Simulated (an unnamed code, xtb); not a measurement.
# C3H7BNP: 4 structures ranked

4 gas-phase structures of C3H7BNP, from a drawn sample of its isomers (lower ones may exist). Each was relaxed with GFN2-xTB; where two conformers were screened, the lower at r2SCAN-D4/def2-SVP is listed:

A. `CB(P)CC#N`, a singlet
B. `CC#CB(N)P`, a singlet
C. `N#C/C=C\[BH2-][PH3+]`, a singlet
D. `NB(P)C1C=C1`, a singlet

Task: Estimate their order in r2SCAN-D4/def2-SVP energy at these geometries, lowest first.

Result: Calculated order at r2SCAN-D4/def2-SVP: B (0.0), A (9.7), D (30.4), C (42.6) kcal/mol.

Energies above the lowest of each column, in kcal/mol; the last columns are at B3LYP/def2-SVP geometries and were run for some of them only (a dash: not run or not comparable):

```json
{"structure": "B", "GFN2-xTB": "0.0", "HF/STO-3G": "5.0", "r2SCAN-D4/def2-SVP": "0.0", "B3LYP/def2-SVP": "0.0", "CCSD(T)/def2-SVP + ΔMP2/def2-TZVPP": "0.0"}
{"structure": "A", "GFN2-xTB": "10.3", "HF/STO-3G": "0.0", "r2SCAN-D4/def2-SVP": "9.7", "B3LYP/def2-SVP": "9.6", "CCSD(T)/def2-SVP + ΔMP2/def2-TZVPP": "6.5"}
{"structure": "D", "GFN2-xTB": "29.4", "HF/STO-3G": "48.4", "r2SCAN-D4/def2-SVP": "30.4", "B3LYP/def2-SVP": "34.0", "CCSD(T)/def2-SVP + ΔMP2/def2-TZVPP": "33.0"}
{"structure": "C", "GFN2-xTB": "24.9", "HF/STO-3G": "45.7", "r2SCAN-D4/def2-SVP": "42.6", "B3LYP/def2-SVP": "–", "CCSD(T)/def2-SVP + ΔMP2/def2-TZVPP": "–"}
```

CCSD(T)/def2-SVP + ΔMP2/def2-TZVPP puts B lowest of those it was run on; HF/STO-3G picks A. Flexible structures stand in one conformer each, not always the lowest. B keeps a small imaginary mode. Frequencies (GFN2-xTB) were run for A, B, D alone. ΔMP2 is the change of the MP2 energy from the smaller to the larger basis.

Over these structures GFN2-xTB departs from r2SCAN-D4/def2-SVP by 6.6 kcal/mol on average once a common shift is removed. The r2SCAN-D4/def2-SVP energy: about 2.5 s on a shared host (unnamed code, xtb 6.7.1).

Hardware used for the timed run behind this: 2 threads of AMD EPYC 7R43 (Zen 3). The machine was shared with other jobs. The unnamed code was a development build.
